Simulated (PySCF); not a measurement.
**SMILES O=C[C@@]12CCC[C@@H]1C2, C₇H₁₀O**

Molfile (atoms numbered from 1):
```
C7H10O
     RDKit          3D

 18 19  0  0  0  0  0  0  0  0999 V2000
    2.2532   -1.8205    1.0619 O   0  0  0  0  0  0  0  0  0  0  0  0
    2.0489   -0.7522    0.5447 C   0  0  0  0  0  0  0  0  0  0  0  0
    0.7779   -0.3105   -0.0274 C   0  0  1  0  0  0  0  0  0  0  0  0
   -0.4108   -1.2518    0.0023 C   0  0  0  0  0  0  0  0  0  0  0  0
   -1.6439   -0.3476   -0.1191 C   0  0  0  0  0  0  0  0  0  0  0  0
   -1.2258    1.0042    0.4750 C   0  0  0  0  0  0  0  0  0  0  0  0
    0.2625    1.1006    0.2302 C   0  0  2  0  0  0  0  0  0  0  0  0
    0.7817    0.7435   -1.1147 C   0  0  0  0  0  0  0  0  0  0  0  0
    2.8546    0.0093    0.4715 H   0  0  0  0  0  0  0  0  0  0  0  0
   -0.3657   -1.9924   -0.7963 H   0  0  0  0  0  0  0  0  0  0  0  0
   -0.4027   -1.7849    0.9544 H   0  0  0  0  0  0  0  0  0  0  0  0
   -1.9175   -0.2251   -1.1674 H   0  0  0  0  0  0  0  0  0  0  0  0
   -2.5052   -0.7670    0.3983 H   0  0  0  0  0  0  0  0  0  0  0  0
   -1.4099    1.0227    1.5506 H   0  0  0  0  0  0  0  0  0  0  0  0
   -1.7717    1.8331    0.0228 H   0  0  0  0  0  0  0  0  0  0  0  0
    0.8280    1.7873    0.8437 H   0  0  0  0  0  0  0  0  0  0  0  0
    1.7415    1.1445   -1.4059 H   0  0  0  0  0  0  0  0  0  0  0  0
    0.0962    0.6131   -1.9360 H   0  0  0  0  0  0  0  0  0  0  0  0
  1  2  2  0
  3  2  1  1
  3  4  1  0
  4  5  1  0
  5  6  1  0
  6  7  1  0
  7  8  1  0
  7  3  1  0
  8  3  1  0
  2  9  1  0
  4 10  1  0
  4 11  1  0
  5 12  1  0
  5 13  1  0
  6 14  1  0
  6 15  1  0
  7 16  1  1
  8 17  1  0
  8 18  1  0
M  END
```

Method used: PySCF 2.14.0, TDDFT wB97X-D/def2-SVPD circular dichroism and optical rotation, one conformer, gas phase. Geometry: GFN2-xTB.

The molecule is flexible and this is one conformer; a measurement averages over conformers. Singlets 7 and 8 lie within 0.01 eV of each other, so their separate moments and overlaps can depend on how they mix.

Stereocentres: C3 R, C7 R.

(1) What is the specific rotation at 633, 589.3, 546, 436, 405, 365, 355 nm?

(2) And for the mirror image at 589.3 nm?

(3) What is the molar rotation [Φ] = [α]·M/100 of the geometry above at 589.3 nm?

Results:

(1) [α] in deg dm⁻¹ (g/mL)⁻¹:
| λ (nm) | origin-invariant length gauge | modified velocity gauge | length gauge (centre of mass) | isotropic polarisability (au) |
| --- | --- | --- | --- | --- |
| 633 | -41.6 | -36.6 | -41.1 | 80.7 |
| 589.3 | -46.9 | -41.0 | -46.3 | 81.0 |
| 546 | -52.6 | -45.5 | -52.0 | 81.3 |
| 436 | -60.2 | -47.0 | -59.2 | 82.7 |
| 405 | -49.3 | -32.6 | -48.1 | 83.4 |
| 365 | +11.5 | +35.9 | +12.9 | 84.5 |
| 355 | +47.7 | +75.2 | +49.2 | 84.9 |

(2) +46.9 deg dm⁻¹ (g/mL)⁻¹ (origin-invariant length gauge): the same size and the opposite sign.

(3) With M = 110.16 g/mol, -51.6 deg cm² dmol⁻¹ (origin-invariant length gauge).

The first excitation lies at 4.46 eV (278 nm) with R = +5.1 × 10⁻⁴⁰ esu² cm² (velocity form).

Run time: the PySCF run behind this (18 atoms in its input) took 2.2 min (wall time) on one thread of Arm Neoverse V2, with a peak memory of 1.1 GiB. The host was shared with other jobs.
